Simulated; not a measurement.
Reaction (germylene formation by 1,1-elimination): `O/C(F)=[CH]\[GeH3]` → `[GeH2]` + `C=C(O)F`

Program: an electronic-structure code. Geometries: PBE0-D4/def2-TZVP. ΔE: electronic, gas phase. CBS: MP2 limit from def2 TZ/QZ plus the TZ coupled-cluster correction, frozen cores. Functionals use def2-TZVPP. B3LYP here is the variant with VWN-RPA as its local correlation; programs differ in this. For Ge outer-core shells are correlated without core-valence functions, which leaves a few kJ/mol of doubt a bond. Scalar relativity is left out up to krypton. Each species was taken in one conformer, which may not be the lowest.

`O/C(F)=[CH]\[GeH3]`:

```xyz
10

O    -1.455    1.024    0.434
C    -0.960    0.487   -0.682
F    -1.728    0.776   -1.740
C     0.141   -0.241   -0.771
Ge    1.234   -0.647    0.765
H    -2.263    1.504    0.225
H     0.405   -0.604   -1.754
H     1.774    0.638    1.415
H     0.436   -1.430    1.821
H     2.416   -1.506    0.288
```

`[GeH2]`:

Cartesian coordinates in Å:
```
Ge 0.058 0.559 -0.493
H -0.108 -1.023 -0.606
H 0.050 0.464 1.099
```

`C=C(O)F`:

Z-matrix (Å, degrees):
```
C
C 1 1.320
H 1 1.078 2 119.7
H 1 1.079 2 119.7 3 180.0
O 2 1.334 1 126.3 3 -179.9
F 2 1.338 1 122.1 3 0.0
H 5 0.963 2 108.9 1 -179.7
```

```
             level  ΔE (kJ/mol)  difference from CCSD(T)/CBS
         revPBE-D4        153.9                        -12.4
            B97M-V        168.9                          2.6
      CAM-B3LYP-D4        158.2                         -8.1
               PBE        153.4                        -12.9
              BLYP        119.2                        -47.1
              PBE0        163.6                         -2.7
             B3LYP        133.9                        -32.4
RPA@PBE/def2-TZVPP        158.8                         -7.5
   CCSD/def2-TZVPP        165.6                         -0.7
    CCSD/CBS(def2)        160.0                         -6.3
       CCSD(T)/CBS        166.3                            0
```

Largest T1 diagnostic among the species: 0.012.

Leaving LDA and LC-ωPBE aside and taking each functional with its dispersion term where it has one, the values, not all of them listed here, spread over 49.0 kJ/mol, from BLYP-D4 to PBE-QIDH. LDA lies +44.6 kJ/mol from PBE without D4. From BLYP to BHLYP (50 % exact exchange), in def2-TZVPP and without D4, ΔE moves by +27.2 kJ/mol. The D4 term adds +12.6 kJ/mol with B3LYP and +6.8 kJ/mol with PBE0; it sums over pairs of atoms, weighted by their polarisabilities, and B3LYP, whose exchange is more repulsive, gets the larger term.

CCSD(T)/CBS has its own doubt, a few kJ/mol and more with outer-core shells, so smaller differences from it don't rank the levels.

Wall-clock times of runs on species here (3 to 10 atoms): BLYP-D4/def2-TZVPP single point (3 runs), 0.45 to 3.5 s each; PBE-D4/def2-TZVPP single point (3 runs), 0.6 to 4.2 s each; CAM-B3LYP-D4/def2-TZVPP single point (3 runs), 0.7 to 6.5 s each; LC-wPBE/def2-TZVPP single point (2 runs), 1.6 to 4.5 s each; PBE0-D4/def2-TZVP relaxation (3 runs), 2.7 to 49 s each; PBE0-D4/def2-TZVP vibrational analysis (3 runs), 3 s to 4.5 min each. They ran on 2 to 4 threads of Arm Neoverse N1 or Arm Neoverse V2 (where recorded). Some hosts were shared, so the times are rough. The program was a development build.
